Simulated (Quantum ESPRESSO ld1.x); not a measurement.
The numbers below are computed, except where a source is named.
Species: Md9+. Configuration: [Rn] 5f6 (the NIST ground configuration). Level of theory: Dirac Kohn-Sham, relativistic LDA (MacDonald-Vosko exchange, VWN5 correlation), spin-unpolarised, spherical densities, point nucleus; open shells fill j = l - 1/2 first (ld1.x of Quantum ESPRESSO 7.5).

Unscreened Slater integrals over Kohn-Sham orbitals (hartree). Large and small components are both included. Empty in this configuration: 5f7/2.

integral           value
F0(6p3/2,6p3/2)  0.66020
F2(6p3/2,6p3/2)  0.36519
F0(6p3/2,5f5/2)  0.76356
F2(6p3/2,5f5/2)  0.31941
G2(6p3/2,5f5/2)  0.15317
G4(6p3/2,5f5/2)  0.12442
F0(6p3/2,6p1/2)  0.69766
G2(6p3/2,6p1/2)  0.35301
F0(6p3/2,6s1/2)  0.71505
G1(6p3/2,6s1/2)  0.42134
F0(6p3/2,5f7/2)  0.76056
F2(6p3/2,5f7/2)  0.32272
G2(6p3/2,5f7/2)  0.16005
G4(6p3/2,5f7/2)  0.12904
F0(5f5/2,5f5/2)   1.0278
F2(5f5/2,5f5/2)  0.52756
F4(5f5/2,5f5/2)  0.35214
F0(5f5/2,6p1/2)  0.83825
G2(5f5/2,6p1/2)  0.23555
F0(5f5/2,6s1/2)  0.87716
G3(5f5/2,6s1/2)  0.23776
F0(5f5/2,5f7/2)   1.0189
F2(5f5/2,5f7/2)  0.52310
F4(5f5/2,5f7/2)  0.34912
G2(5f5/2,5f7/2)  0.52206
G4(5f5/2,5f7/2)  0.34853
G6(5f5/2,5f7/2)  0.25897
F0(6p1/2,6p1/2)  0.74714
F0(6p1/2,6s1/2)  0.77067
G1(6p1/2,6s1/2)  0.53658
F0(6p1/2,5f7/2)  0.83420
G4(6p1/2,5f7/2)  0.18638
F0(6s1/2,6s1/2)  0.79751
F0(6s1/2,5f7/2)  0.87244
G3(6s1/2,5f7/2)  0.24432
F0(5f7/2,5f7/2)   1.0103
F2(5f7/2,5f7/2)  0.51907
F4(5f7/2,5f7/2)  0.34647
F6(5f7/2,5f7/2)  0.25742

The run behind this needed 0.93 s on one thread of Intel Xeon at 2.6 GHz. The host was shared with other jobs.
